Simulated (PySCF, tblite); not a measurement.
Isomers of C3H10O2Si2. Calculated harmonic vibrations of the isolated species, GFN2-xTB (tblite), most abundant isotopes, no scaling. Errors from tens to a few hundred cm⁻¹ against measured bands are possible. Modes of hydrogen on silicon can be 10 to 20 % off. One conformer each.

Electronic energies: PBE0/pcSseg-1 single points on the GFN2-xTB geometries (PySCF, gas phase).

```json
{"SMILES": "C=C(C[SiH3])O[SiH2]O", "electronic energy, lowest = 0 (kJ/mol)": "228.3"}
{"SMILES": "CO[SiH2]O/C=C/[SiH3]", "electronic energy, lowest = 0 (kJ/mol)": "286.7"}
{"SMILES": "COC[SiH2][SiH2]C=O", "electronic energy, lowest = 0 (kJ/mol)": "484.4"}
{"SMILES": "O=C(CC[SiH3])O[SiH3]", "electronic energy, lowest = 0 (kJ/mol)": "251.5"}
{"SMILES": "C[Si]1(C)CO[SiH2]O1", "electronic energy, lowest = 0 (kJ/mol)": "0.0"}
```

Q: How do GFN2-xTB zero-point energies change the relative energies?

A: 
```tsv
SMILES	ZPE (kJ/mol)	of it from modes above 1550 cm⁻¹	electronic (kJ/mol)	with ZPE, lowest = 0 (kJ/mol)	lowest mode (cm⁻¹)	rings
C[Si]1(C)CO[SiH2]O1	332.9	172.5	0.0	0.0	64	1
C=C(C[SiH3])O[SiH2]O	308.2	174.0	228.3	203.6	20	0
O=C(CC[SiH3])O[SiH3]	308.5	163.6	251.5	227.2	40	0
CO[SiH2]O/C=C/[SiH3]	308.8	167.2	286.7	262.6	32	0
COC[SiH2][SiH2]C=O	310.7	166.7	484.4	462.2	26	0
```

The zero-point energies span 24.7 kJ/mol, from `C=C(C[SiH3])O[SiH2]O` to `C[Si]1(C)CO[SiH2]O1`. The order is unchanged.

Q: And how do the electronic energies of GFN2-xTB itself compare?

A: `C[Si]1(C)CO[SiH2]O1` 0.0; `C=C(C[SiH3])O[SiH2]O` 129.9; `O=C(CC[SiH3])O[SiH3]` 161.5; `CO[SiH2]O/C=C/[SiH3]` 166.4; `COC[SiH2][SiH2]C=O` 531.6 kJ/mol, lowest = 0. Against the energies above, taken from the same isomer `C[Si]1(C)CO[SiH2]O1`, the largest difference is 120.3 kJ/mol.

Q: What do entropy and thermal enthalpy add at 298.15 K and 1 bar (rigid rotor, harmonic oscillator, one conformer each)?

A: 
| SMILES | point group | symmetry number | S (J/(mol K)) | H − H(0) (kJ/mol) | ZPE + H − H(0) − TS (kJ/mol) |
| --- | --- | --- | --- | --- | --- |
| C[Si]1(C)CO[SiH2]O1 | Cs | 1 | 414.3 | 29.70 | 239.0 |
| O=C(CC[SiH3])O[SiH3] | C1 | 1 | 418.5 | 29.55 | 213.3 |
| CO[SiH2]O/C=C/[SiH3] | C1 | 1 | 456.0 | 32.91 | 205.8 |
| COC[SiH2][SiH2]C=O | C1 | 1 | 436.3 | 31.94 | 212.6 |

Not tabulated: `C=C(C[SiH3])O[SiH2]O` (lowest mode only 20 cm⁻¹).

Wall-clock times with 17 atoms in the input: PBE0/pcSseg-1 NMR shielding in PySCF (5 runs), 31 s to 1.8 min each. They ran on one thread of various Arm Neoverse and Intel Xeon processors. The hosts were shared with other jobs.
